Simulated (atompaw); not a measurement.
# Logarithmic derivatives: Sm, PAW (atompaw)

```
Element                 : samarium (Sm)
Generator               : atompaw 4.2.0.5
Type                    : PAW
Functional              : LDA (PW92)
Relativity              : scalar-relativistic
Frozen core             : [Xe]
Valence charge          : 8
Reference configuration : 4f6 5d0 6s2 6p0
Partial waves           : 6s (bound): rc 3.00 bohr; 6s channel at 0.3 Ry: rc 2.90 bohr; 6p (bound, empty): rc 3.00 bohr; 6p channel at 3.35 Ry: rc 3.00 bohr; 5d (bound, empty): rc 3.00 bohr; 5d channel at 3.25 Ry: rc 2.75 bohr; 4f (bound): rc 1.10 bohr; 4f channel at 2.15 Ry: rc 1.10 bohr
Local potential         : ultrasoft scheme with l = 4 at 0 Ry, radius 2.05 bohr
Core correction         : smooth core density matched at 2.45 bohr
Augmentation charge     : sinc compensation charge, radius 2.80 bohr; PAW radius 3.00 bohr; waves and projectors: custom polynom vanderbiltortho
```

The phase is arctan(r·u′/u) with u = r·R(r), unwrapped; energies in Ry, scanned from -2 to 5 Ry. A pole is an energy at which the radial function vanishes at the test radius. The pseudo phase is shifted by a multiple of π to meet the all-electron one at the reference energy, and phase errors are pseudo minus all-electron; the curves can meet again beyond the range given. Levels narrower than the energy grid can be missing from the lists of poles.

**Question.** For each channel, where are the poles, and over which energies does the pseudopotential scatter like the atom?

**Answer.**

```tsv
channel	radius (bohr)	reference energy (Ry)	poles, all-electron	poles, pseudo	unbroken range about the reference energy with phases within 0.05 rad	phase error 1 Ry above the reference energy (rad)
s	3.00	-0.27	2.46	-0.62, 2.60	-0.6 to 4.1	+0.001
p	3.00	-0.09	-1.55, 3.71	-1.70, 3.71	above -1.4	-0.021
d	3.00	-0.13	0.67	0.67	the whole range	+0.001
f	3.00	-0.20	-0.15, 3.32	-0.15, 3.32	the whole range	-0.000
```

Note: ghost states, extra bound levels that the all-electron valence spectrum of the same l lacks: s at -48.0 eV, p at -25.7 eV, s at -8.2 eV. A true bound ghost makes a file unfit for plane-wave use.

Phases in the s channel:

| E (Ry) | all-electron | pseudo |
| --- | --- | --- |
| -2.00 | 1.315 | 4.444 |
| -1.52 | 1.258 | 4.391 |
| -1.04 | 1.164 | 4.300 |
| -0.56 | 0.967 | 0.975 |
| -0.08 | 0.374 | 0.374 |
| 0.40 | -0.778 | -0.778 |
| 0.88 | -1.246 | -1.245 |
| 1.36 | -1.415 | -1.411 |
| 1.84 | -1.501 | -1.495 |
| 2.32 | -1.557 | -1.547 |
| 2.80 | -1.601 | -1.585 |
| 3.28 | -1.640 | -1.617 |
| 3.76 | -1.682 | -1.646 |
| 4.24 | -1.733 | -1.675 |
| 4.72 | -1.810 | -1.707 |

Time and hardware: the atompaw run behind this needed 16 s of wall time on one thread (processor not recorded).
